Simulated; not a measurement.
CH4ClGaSe can be A, `C[Se][GaH][Cl]`, or B, `Cl[CH2][GaH][SeH]`.

Gas-phase electronic energies from the program, PBE0-D4/def2-TZVP geometries. CCSD(T)/CBS is the MP2 limit (def2-TZVPP, def2-QZVPP) plus CCSD(T) − MP2 in def2-TZVPP, frozen cores. Functionals use def2-TZVPP. B3LYP here is the variant with VWN-RPA as its local correlation; programs differ in this. For Ga, Se outer-core shells are correlated without core-valence functions, which leaves a few kJ/mol of doubt a bond. Scalar relativity is left out up to krypton. One conformer a species, not always the lowest.

Task: Which isomer does CCSD(T)/CBS put lower? Give the gap. (Estimate.)

Result: the program gave: A, by 37.3 kcal/mol.

Task: Give E(B) − E(A) in kcal/mol with B3LYP-D4, MP2/def2-TZVPP, PBE-D4, HF/def2-TZVPP, B3LYP, PBE0-D4, B2PLYP. (Estimate.)

Result: the program gave: B3LYP-D4 38.1, MP2/def2-TZVPP 38.9, PBE-D4 36.6, HF/def2-TZVPP 41.1, B3LYP 37.7, PBE0-D4 37.7, B2PLYP 38.3. None reverses the order clearly.

Largest T1 diagnostic: 0.011.

From PBE to PBE0 (25 % exact exchange), in def2-TZVPP and without D4, E(B) − E(A) moves by +1.2 kcal/mol. In def2-TZVPP, CCSD(T) changes the Hartree–Fock value by −3.4 kcal/mol (the triples alone add −0.2 kcal/mol) and MP2 changes it by −2.2 kcal/mol.

Wall times of runs on species here (8 atoms): PBE-D4/def2-TZVPP single point (2 runs), 1.8 to 3.6 s each on 2 to 4 threads; PBE0-D4/def2-TZVP vibrational analysis, 2.1 min on one NVIDIA H100 GPU, with 2 threads. They ran on AMD EPYC 7R13 or Intel Xeon 6975P-C. The hosts and some GPUs were shared, so the times are rough. The program was a development build.
